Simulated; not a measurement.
The gradient vanishes at this geometry of [SeH3]− (point group C2v).

```xyz
4

Se    -0.4537     0.0000     0.0000
H     -0.2673     0.0000     1.7814
H     -0.2673     0.0000    -1.7814
H      0.9884     0.0000     0.0000
```
Charge -1, spin multiplicity 1.

Task: A frequency calculation with Hartree-Fock/def2-TZVPD, restricted follows. What does it show?

Result: First-order saddle, 543i cm⁻¹. Modes (cm⁻¹): 543i, 835, 908, 1174, 1435, 2618. The lowest imaginary mode moves mainly H2, H3. Stepping along it and relaxing lowers the energy by 3.86 kcal/mol: it ends as a complex of H2Se + H (closest contact H3···H4 2.7 Å, total charge -1), and the point group is then Cs (minimum). At the end point: Which piece holds the charge is not read from the run.
